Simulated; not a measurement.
Values are calculated unless marked as measured or tabulated.
Problem. Spin polarisation of the 5f2 shell in the protactinium ion Pa+. Start: [Rn] 5f(up 1, down 1) 7s2; electrons of 5f are moved from spin down to spin up, other shells keep equal spins. Level of theory: non-relativistic Kohn-Sham, PBE, spin-polarised, spherical densities, point nucleus (a radial shooting solver on a logarithmic mesh with Libxc functionals). Estimate the energy gained and the exchange splitting at a moment of 2 Bohr magnetons.

Solution. At moment 2 the spin-polarisation energy is -0.596 eV and the 5f exchange splitting 1.192 eV, that is 0.596 eV per Bohr magneton; E = -I m^2/4 would give I = 0.596 eV.

Cost: of two timed runs behind this, the shorter took 0.28 s of wall time and the longer 0.29 s, on one thread (processor not recorded).
